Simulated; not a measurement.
Species: Se XXVI. Configuration: [He] 2s2 2p5.

All-electron calculation, Dirac Kohn-Sham, relativistic LDA (MacDonald-Vosko exchange, VWN5 correlation), spin-unpolarised, spherical densities, finite nucleus; open shells fill j = l - 1/2 first; Fermi nuclear charge, rms radius 4.14 fm. Program: a radial shooting solver on a logarithmic mesh with Libxc functionals.

Energy parts (Ry):
total: -3915.79459
kinetic: 4017.72143
electron-nucleus: -8391.03736
Hartree: 547.30211
exchange-correlation: -89.78077

Orbitals (lengths in bohr, moments of r in powers of bohr; r(90%) holds 90 % of the orbital's charge):
orbital	occ.	eigenvalue (Ry)	r(90%)	<r^2>
1s1/2	2	-1010.479	0.0789	0.002625
2s1/2	2	-204.9328	0.293	0.04258
2p1/2	2	-194.8631	0.264	0.03224
2p3/2	3	-191.5820	0.269	0.03350

The highest occupied level is 2p3/2 at -2606.6 eV. The density falls to 0.001 e/bohr^3 at r = 0.66 bohr. The electron density at the nucleus is 3.903e+04 e/bohr^3.

The calculation behind this took 0.03 s on one thread (processor not recorded).
